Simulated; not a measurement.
Species: Md V. Configuration: [Rn] 5f11.

Calculated with a radial shooting solver on a logarithmic mesh with Libxc functionals: non-relativistic Kohn-Sham, PBE, spin-polarised, spherical densities, point nucleus; open shells are filled with parallel spins first (spin-orbit coupling, left out, can overturn this in heavy ions); relativity is left out, which matters for an element this heavy.

Energy parts (hartree):
total: -32032.1193
kinetic: 32026.3369
electron-nucleus: -75855.6891
Hartree: 12303.6934
exchange-correlation: -506.4605

Orbitals (lengths in bohr, moments of r in powers of bohr; <r^-3> diverges for s and p1/2; r(max) is where P^2 peaks; r(90%) holds 90 % of the orbital's charge):
1s up: occ. 1; eigenvalue (hartree) -4483.124; r(90%) 0.0266; <r> 0.01496; r(max) 0.009938
1s down: occ. 1; eigenvalue (hartree) -4483.124; r(90%) 0.0266; <r> 0.01496; r(max) 0.009938
2s up: occ. 1; eigenvalue (hartree) -793.6931; r(90%) 0.0955; <r> 0.06240; r(max) 0.05363
2s down: occ. 1; eigenvalue (hartree) -793.6910; r(90%) 0.0955; <r> 0.06240; r(max) 0.05363
2p up: occ. 3; eigenvalue (hartree) -770.4074; r(90%) 0.0846; <r^-3> 37660; <r> 0.05256; r(max) 0.04146
2p down: occ. 3; eigenvalue (hartree) -770.4062; r(90%) 0.0846; <r^-3> 37660; <r> 0.05256; r(max) 0.04146
3s up: occ. 1; eigenvalue (hartree) -207.3237; r(90%) 0.224; <r> 0.1542; r(max) 0.1441
3s down: occ. 1; eigenvalue (hartree) -207.2985; r(90%) 0.224; <r> 0.1542; r(max) 0.1441
3p up: occ. 3; eigenvalue (hartree) -195.6915; r(90%) 0.217; <r^-3> 8701; <r> 0.1459; r(max) 0.1347
3p down: occ. 3; eigenvalue (hartree) -195.6682; r(90%) 0.217; <r^-3> 8702; <r> 0.1459; r(max) 0.1347
3d up: occ. 5; eigenvalue (hartree) -173.9533; r(90%) 0.193; <r^-3> 1600; <r> 0.1259; r(max) 0.1046
3d down: occ. 5; eigenvalue (hartree) -173.9361; r(90%) 0.193; <r^-3> 1601; <r> 0.1259; r(max) 0.1046
4s up: occ. 1; eigenvalue (hartree) -55.96478; r(90%) 0.459; <r> 0.3236; r(max) 0.3104
4s down: occ. 1; eigenvalue (hartree) -55.95536; r(90%) 0.459; <r> 0.3236; r(max) 0.3105
4p up: occ. 3; eigenvalue (hartree) -50.41302; r(90%) 0.461; <r^-3> 2354; <r> 0.3215; r(max) 0.3063
4p down: occ. 3; eigenvalue (hartree) -50.40296; r(90%) 0.461; <r^-3> 2354; <r> 0.3215; r(max) 0.3063
4d up: occ. 5; eigenvalue (hartree) -40.01285; r(90%) 0.462; <r^-3> 402.8; <r> 0.3145; r(max) 0.2926
4d down: occ. 5; eigenvalue (hartree) -40.00083; r(90%) 0.462; <r^-3> 402.8; <r> 0.3144; r(max) 0.2926
4f up: occ. 7; eigenvalue (hartree) -25.45992; r(90%) 0.451; <r^-3> 109.3; <r> 0.2953; r(max) 0.2436
4f down: occ. 7; eigenvalue (hartree) -25.44082; r(90%) 0.450; <r^-3> 109.3; <r> 0.2953; r(max) 0.2437
5s up: occ. 1; eigenvalue (hartree) -13.57390; r(90%) 0.915; <r> 0.6509; r(max) 0.6225
5s down: occ. 1; eigenvalue (hartree) -13.49933; r(90%) 0.914; <r> 0.6504; r(max) 0.6221
5p up: occ. 3; eigenvalue (hartree) -11.29058; r(90%) 0.953; <r^-3> 607.7; <r> 0.6726; r(max) 0.6366
5p down: occ. 3; eigenvalue (hartree) -11.21428; r(90%) 0.952; <r^-3> 609.3; <r> 0.6721; r(max) 0.6362
5d up: occ. 5; eigenvalue (hartree) -7.22030; r(90%) 1.05; <r^-3> 89.48; <r> 0.7293; r(max) 0.6699
5d down: occ. 5; eigenvalue (hartree) -7.14138; r(90%) 1.05; <r^-3> 89.69; <r> 0.7290; r(max) 0.6693
5f up: occ. 7; eigenvalue (hartree) -2.33687; r(90%) 1.44; <r^-3> 15.08; <r> 0.9346; r(max) 0.7639
5f down: occ. 4; eigenvalue (hartree) -2.26226; r(90%) 1.46; <r^-3> 14.98; <r> 0.9404; r(max) 0.7635
6s up: occ. 1; eigenvalue (hartree) -3.04769; r(90%) 2.02; <r> 1.427; r(max) 1.313
6s down: occ. 1; eigenvalue (hartree) -3.00745; r(90%) 2.03; <r> 1.436; r(max) 1.319
6p up: occ. 3; eigenvalue (hartree) -2.37493; r(90%) 2.24; <r^-3> 101.5; <r> 1.570; r(max) 1.420
6p down: occ. 3; eigenvalue (hartree) -2.34307; r(90%) 2.26; <r^-3> 98.89; <r> 1.582; r(max) 1.428

The highest occupied level is 5f down at -61.559 eV. The electron density at the nucleus is 7.46e+05 e/bohr^3. Summed over all electrons, <r^2> = 46.50 bohr^2, which gives a Langevin (diamagnetic) susceptibility term of -36.8 x 10^-6 cm^3/mol. Virial ratio -V/T = 2.00018.

The run behind this needed 0.28 s of wall time on one thread (processor not recorded).
